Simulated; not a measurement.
Nudged elastic band run: C$_{3}$H$_{11}$FSi

input.yaml

```yaml
crystal:
  periodic: [false, false, false]
  atoms:
    - { symbol: Si, position_ang: [1.075686, 0.475701, -1.04722] }
    - { symbol: F, position_ang: [1.591108, 0.124564, 0.439135] }
    - { symbol: C, position_ang: [0.417572, -1.084148, -1.824899] }
    - { symbol: C, position_ang: [-0.218801, 1.809258, -0.9195] }
    - { symbol: H, position_ang: [2.251059, 0.968453, -1.794981] }
    - { symbol: H, position_ang: [-0.017378, -0.579676, 2.188878] }
    - { symbol: C, position_ang: [-0.893983, -0.86538, 2.760049] }
    - { symbol: H, position_ang: [1.178289, -1.860552, -1.859033] }
    - { symbol: H, position_ang: [0.089053, -0.897012, -2.84602] }
    - { symbol: H, position_ang: [-0.431949, -1.474619, -1.268514] }
    - { symbol: H, position_ang: [0.176569, 2.698556, -0.434189] }
    - { symbol: H, position_ang: [-0.572444, 2.100567, -1.907283] }
    - { symbol: H, position_ang: [-1.078288, 1.470836, -0.344598] }
    - { symbol: H, position_ang: [-1.661321, -1.243776, 2.091091] }
    - { symbol: H, position_ang: [-0.627098, -1.640202, 3.471745] }
    - { symbol: H, position_ang: [-1.277977, -0.002569, 3.295239] }
basis:
  gaussian: { orbitals: "6-31G*" }
hamiltonian:
  xc: { name: BHLYP }
neb:
  order_check: false
  images: 5
  f_tol: 0.05
  max_iterations: 60
  final_atoms:
    - { symbol: Si, position_ang: [0.07595845, 0.29920373, -0.06501288] }
    - { symbol: F, position_ang: [2.40112039, -1.67348759, 1.18050251] }
    - { symbol: C, position_ang: [0.14224584, -1.10489791, -1.30719336] }
    - { symbol: C, position_ang: [-0.80164304, 1.8047957, -0.76492276] }
    - { symbol: H, position_ang: [1.48707594, 0.70925914, 0.22395862] }
    - { symbol: H, position_ang: [2.43121674, -0.77771273, 0.94370037] }
    - { symbol: C, position_ang: [-0.69365715, -0.2630575, 1.55087917] }
    - { symbol: H, position_ang: [0.73737995, -1.9258509, -0.9140717] }
    - { symbol: H, position_ang: [0.58868013, -0.78677335, -2.24722873] }
    - { symbol: H, position_ang: [-0.85318452, -1.48772742, -1.52535892] }
    - { symbol: H, position_ang: [-0.7956687, 2.63120995, -0.05731735] }
    - { symbol: H, position_ang: [-0.32616616, 2.14859882, -1.68134799] }
    - { symbol: H, position_ang: [-1.84073883, 1.57831604, -0.99819708] }
    - { symbol: H, position_ang: [-1.71120684, -0.62069785, 1.40170343] }
    - { symbol: H, position_ang: [-0.11196038, -1.07581709, 1.98011327] }
    - { symbol: H, position_ang: [-0.7293548, 0.54463997, 2.2796934] }
  initial_path:
    images:
      - { positions_ang: [[1.075686, 0.475701, -1.04722], [1.591108, 0.124564, 0.439135], [0.417572, -1.084148, -1.824899], [-0.218801, 1.809258, -0.9195], [2.251059, 0.968453, -1.794981], [-0.017378, -0.579676, 2.188878], [-0.893983, -0.86538, 2.760049], [1.178289, -1.860552, -1.859033], [0.089053, -0.897012, -2.84602], [-0.431949, -1.474619, -1.268514], [0.176569, 2.698556, -0.434189], [-0.572444, 2.100567, -1.907283], [-1.078288, 1.470836, -0.344598], [-1.661321, -1.243776, 2.091091], [-0.627098, -1.640202, 3.471745], [-1.277977, -0.002569, 3.295239]] }
      - { positions_ang: [[0.92146732, 0.37924188, -0.75464325], [1.65320456, -0.31042356, 0.53396731], [0.36188862, -1.0902143, -1.72153148], [-0.36178606, 1.73377033, -0.80307396], [2.12398572, 0.95459367, -1.23432453], [0.25455848, -0.68915566, 1.916028], [-0.73061972, -0.67135102, 2.40537286], [1.0968878, -1.88762846, -1.7307558], [0.17420869, -0.81340695, -2.72869844], [-0.54208215, -1.47905423, -1.32432563], [-0.05938489, 2.61171296, -0.2596505], [-0.54637722, 2.04999068, -1.79914429], [-1.27990089, 1.40209319, -0.39635166], [-1.55561058, -1.05731679, 1.83876241], [-0.47476172, -1.37619391, 3.18461608], [-1.03558097, 0.24334317, 2.87365287]] }
      - { positions_ang: [[0.76724864, 0.28278276, -0.4620665], [1.71530112, -0.74541112, 0.62879962], [0.30620524, -1.0962806, -1.61816395], [-0.50477112, 1.65828266, -0.68664792], [1.99691244, 0.94073434, -0.67366807], [0.52649497, -0.79863532, 1.64317801], [-0.56725644, -0.47732204, 2.05069672], [1.01548659, -1.91470492, -1.60247859], [0.25936437, -0.72980189, -2.61137687], [-0.6522153, -1.48348946, -1.38013727], [-0.29533878, 2.52486992, -0.08511201], [-0.52031044, 1.99941435, -1.69100557], [-1.48151377, 1.33335038, -0.44810531], [-1.44990016, -0.87085757, 1.58643381], [-0.32242543, -1.11218582, 2.89748716], [-0.79318493, 0.48925534, 2.45206673]] }
      - { positions_ang: [[0.61302996, 0.18632365, -0.16948974], [1.77739768, -1.18039868, 0.72363193], [0.25052186, -1.1023469, -1.51479643], [-0.64775617, 1.58279498, -0.57022187], [1.86983916, 0.926875, -0.1130116], [0.79843145, -0.90811499, 1.37032801], [-0.40389315, -0.28329306, 1.69602058], [0.93408539, -1.94178138, -1.47420139], [0.34452006, -0.64619684, -2.49405531], [-0.76234845, -1.4879247, -1.4359489], [-0.53129267, 2.43802688, 0.08942649], [-0.49424366, 1.94883803, -1.58286686], [-1.68312666, 1.26460757, -0.49985897], [-1.34418974, -0.68439836, 1.33410522], [-0.17008915, -0.84817772, 2.61035825], [-0.5507889, 0.73516751, 2.0304806]] }
      - { positions_ang: [[0.43400612, 0.22395034, -0.13466412], [1.98530525, -1.34476165, 0.87592212], [0.21442986, -1.10319724, -1.44559541], [-0.69905179, 1.65679522, -0.63512217], [1.74225142, 0.85433638, -0.00068819], [1.34269321, -0.86464757, 1.2281188], [-0.50048115, -0.27654788, 1.64764011], [0.86851691, -1.93647122, -1.28749149], [0.42590675, -0.69305568, -2.41177978], [-0.79262714, -1.48785894, -1.46575224], [-0.61941802, 2.50242124, 0.04051187], [-0.43821783, 2.01542496, -1.6156939], [-1.73566405, 1.36917706, -0.66597167], [-1.46652877, -0.66316486, 1.35663795], [-0.15071289, -0.92405751, 2.40027659], [-0.61031086, 0.67165833, 2.11355153]] }
      - { positions_ang: [[0.25498228, 0.26157703, -0.0998385], [2.19321282, -1.50912462, 1.02821232], [0.17833785, -1.10404757, -1.37639438], [-0.75034742, 1.73079546, -0.70002246], [1.61466368, 0.78179776, 0.11163521], [1.88695498, -0.82118015, 1.08590959], [-0.59706915, -0.26980269, 1.59925964], [0.80294843, -1.93116106, -1.1007816], [0.50729344, -0.73991451, -2.32950426], [-0.82290583, -1.48779318, -1.49555558], [-0.70754336, 2.56681559, -0.00840274], [-0.382192, 2.08201189, -1.64852095], [-1.78820144, 1.47374655, -0.83208437], [-1.58886781, -0.64193136, 1.37917069], [-0.13133664, -0.9999373, 2.19019493], [-0.66983283, 0.60814915, 2.19662247]] }
      - { positions_ang: [[0.07595845, 0.29920373, -0.06501288], [2.40112039, -1.67348759, 1.18050251], [0.14224584, -1.10489791, -1.30719336], [-0.80164304, 1.8047957, -0.76492276], [1.48707594, 0.70925914, 0.22395862], [2.43121674, -0.77771273, 0.94370037], [-0.69365715, -0.2630575, 1.55087917], [0.73737995, -1.9258509, -0.9140717], [0.58868013, -0.78677335, -2.24722873], [-0.85318452, -1.48772742, -1.52535892], [-0.7956687, 2.63120995, -0.05731735], [-0.32616616, 2.14859882, -1.68134799], [-1.84073883, 1.57831604, -0.99819708], [-1.71120684, -0.62069785, 1.40170343], [-0.11196038, -1.07581709, 1.98011327], [-0.7293548, 0.54463997, 2.2796934]] }
```

Command:

```bash
$ dft run input.yaml --threads 2 --pin off --max-ram 3072MiB --backend cpu --events-out ev --progress --plain --runs-dir out
```

Output, in part (warnings, iteration lines, the closing report on the highest movable image, with atoms numbered from 0):

```
NEB end point (image 0): max|allowed force component| = 1.494e-2 eV/Å (the criterion of neb.relax_end_points is 1.000e-2)
NEB end point (image 6): max|allowed force component| = 1.937e-2 eV/Å (the criterion of neb.relax_end_points is 1.000e-2)
NEB iter   1: max|band force component| = 1.768e1 eV/Å  barrier→ = 3.8866 eV  barrier← = 1.9724 eV  Δτ_max = 0.2000 Å  (170 SCF iters)
NEB iter   2: max|band force component| = 1.862e0 eV/Å  barrier→ = 3.9253 eV  barrier← = 2.0111 eV  Δτ_max = 0.2000 Å  (141 SCF iters)
NEB iter   3: max|band force component| = 3.480e0 eV/Å  barrier→ = 3.6184 eV  barrier← = 1.7042 eV  Δτ_max = 0.1003 Å  (137 SCF iters)
NEB iter   4: max|band force component| = 3.498e0 eV/Å  barrier→ = 2.9946 eV  barrier← = 1.0803 eV  Δτ_max = 0.1002 Å  (141 SCF iters)
NEB iter   5: max|band force component| = 2.064e0 eV/Å  barrier→ = 2.8586 eV  barrier← = 0.9443 eV  Δτ_max = 0.0998 Å  (140 SCF iters)
NEB iter   6: max|band force component| = 9.113e-1 eV/Å  barrier→ = 2.7799 eV  barrier← = 0.8656 eV  Δτ_max = 0.1978 Å  (140 SCF iters)
NEB iter   7: max|band force component| = 6.649e-1 eV/Å  barrier→ = 2.5954 eV  barrier← = 0.6812 eV  CI = image 4  Δτ_max = 0.2000 Å  (136 SCF iters)
NEB iter   8: max|band force component| = 1.568e0 eV/Å  barrier→ = 2.9173 eV  barrier← = 1.0030 eV  CI = image 4  Δτ_max = 0.2000 Å  (133 SCF iters)
NEB iter   9: max|band force component| = 1.605e0 eV/Å  barrier→ = 3.2414 eV  barrier← = 1.3271 eV  CI = image 4  Δτ_max = 0.1978 Å  (134 SCF iters)
NEB iter  10: max|band force component| = 2.080e0 eV/Å  barrier→ = 3.5242 eV  barrier← = 1.6100 eV  CI = image 4  Δτ_max = 0.2000 Å  (132 SCF iters)
NEB iter  11: max|band force component| = 7.511e-1 eV/Å  barrier→ = 3.7975 eV  barrier← = 1.8833 eV  CI = image 4  Δτ_max = 0.1924 Å  (136 SCF iters)
NEB iter  12: max|band force component| = 4.768e-1 eV/Å  barrier→ = 3.8017 eV  barrier← = 1.8875 eV  CI = image 4  Δτ_max = 0.0754 Å  (131 SCF iters)
NEB iter  13: max|band force component| = 1.867e-1 eV/Å  barrier→ = 3.7718 eV  barrier← = 1.8576 eV  CI = image 4  Δτ_max = 0.0645 Å  (135 SCF iters)
NEB iter  14: max|band force component| = 2.415e-1 eV/Å  barrier→ = 3.7701 eV  barrier← = 1.8559 eV  CI = image 4  Δτ_max = 0.0321 Å  (137 SCF iters)
NEB iter  15: max|band force component| = 8.238e-2 eV/Å  barrier→ = 3.7662 eV  barrier← = 1.8520 eV  CI = image 4  Δτ_max = 0.0169 Å  (125 SCF iters)
NEB iter  16: max|band force component| = 7.510e-2 eV/Å  barrier→ = 3.7658 eV  barrier← = 1.8516 eV  CI = image 4  Δτ_max = 0.0164 Å  (110 SCF iters)
NEB iter  17: max|band force component| = 2.292e-2 eV/Å  barrier→ = 3.7654 eV  barrier← = 1.8512 eV  CI = image 4  Δτ_max = 0.0000 Å  (244 SCF iters)
Total energy: -13880.00674698 eV, -510.0808397450 hartree
Atom 0 at     0.605994     0.153712    -0.184995 Å, force     0.015058    -0.022989     0.019961 eV/Å
Atom 1 at     1.638431    -1.249947     0.773616 Å, force    -0.012550     0.017562    -0.007325 eV/Å
Atom 2 at     0.315500    -1.111195    -1.532777 Å, force    -0.005686     0.006759    -0.000413 eV/Å
Atom 3 at    -0.659986     1.518610    -0.552235 Å, force    -0.002676     0.006521    -0.000464 eV/Å
Atom 4 at     1.860783     0.923709    -0.140725 Å, force     0.001040    -0.003993     0.000869 eV/Å
Atom 5 at     0.687481    -0.859038     1.352126 Å, force     0.019775    -0.008016    -0.016993 eV/Å
Atom 6 at    -0.404173    -0.203226     1.706532 Å, force    -0.009115     0.005575    -0.005470 eV/Å
Atom 7 at     1.215677    -1.678814    -1.742810 Å, force     0.001770    -0.001142    -0.002001 eV/Å
Atom 8 at    -0.036820    -0.638512    -2.446529 Å, force     0.000926    -0.002942     0.001140 eV/Å
Atom 9 at    -0.447801    -1.822111    -1.219317 Å, force     0.002951    -0.002523     0.001220 eV/Å
Atom 10 at    -0.655401     2.319933     0.183562 Å, force    -0.000547     0.000568     0.000560 eV/Å
Atom 11 at    -0.393335     1.964000    -1.511997 Å, force     0.000780    -0.000054     0.000233 eV/Å
Atom 12 at    -1.680159     1.149115    -0.640015 Å, force    -0.001099    -0.001239    -0.000052 eV/Å
Atom 13 at    -1.383692    -0.399059     1.286677 Å, force    -0.004909     0.002598     0.005237 eV/Å
Atom 14 at    -0.307213    -0.871644     2.567626 Å, force    -0.000480     0.000367     0.002672 eV/Å
Atom 15 at    -0.355188     0.804467     2.101161 Å, force    -0.005237     0.002950     0.000828 eV/Å
Dipole moment:    -0.396105     0.106933     0.066904 e Å
```

It converged. Neighbouring images differ by up to 2.7 eV, so the band resolves the path poorly. A vibrational analysis at the climbing image gives one clearly imaginary mode, 1220i cm⁻¹: a first-order saddle point. The orbitals stay closed-shell, which can raise the energy where a bond breaks towards radicals; this wasn't checked here.

Final band (atoms are numbered from 1 in the order of the input):

| image | path coordinate (Å) | energy (eV) | Si1–F2 (Å) | H6–C7 (Å) | Si1–C7 (Å) |
| --- | --- | --- | --- | --- | --- |
| 0 | 0.00 | 0.00 | 1.61 | 1.08 | 4.49 |
| 1 | 1.40 | 0.00 | 1.61 | 1.08 | 4.31 |
| 2 | 2.81 | 0.10 | 1.61 | 1.08 | 3.75 |
| 3 | 4.21 | 1.08 | 1.64 | 1.08 | 3.02 |
| 4 | 5.61 | 3.77 | 1.99 | 1.32 | 2.17 |
| 5 | 7.29 | 2.13 | 3.06 | 2.31 | 1.90 |
| 6 | 8.96 | 1.91 | 3.29 | 3.22 | 1.88 |

The run took 3.5 min on 2 threads of Intel(R) Xeon(R) Platinum 8488C (Sapphire Rapids), with other jobs on the host, peak memory 0.27 GiB.
